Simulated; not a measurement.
A geometry optimisation was started from the structure below. ZrCl3(OH), start shape: trigonal monopyramidal, O at the apex.

```xyz
6

Zr     0.1465     0.0000    -0.9062
O      0.1465     0.0000     1.6074
H     -0.7326     0.0000     2.0173
Cl     3.0356     0.0000    -0.9062
Cl    -1.2980     2.5020    -0.9062
Cl    -1.2980    -2.5020    -0.9062
```
Charge 0, spin multiplicity 1.

### Question
Describe the outcome of relaxing it with PBE-D3(BJ)/def2-TZVP with def2 ECPs, restricted.

### Answer
After 16 energy evaluations the energy has fallen by 615.9 kJ/mol and the intended bonds are there, in a shape that is tetrahedral. The end point (C3v): minimum.

Final distances Zr1–O2 1.895 Å, Zr1–Cl4 2.348 Å, Zr1–Cl5 2.348 Å, Zr1–Cl6 2.348 Å; angles at Zr1 109, 109, 109, 110, 110, 110°.

Bonds are judged by distance (1.2 times the sum of covalent radii, 1.32 for bridging hydrogen, 1.5 where pieces are held stiffly; atoms across a flat four-ring of two O, N, S or halogen bridges, and doubly bridged s-block atoms, are not joined).
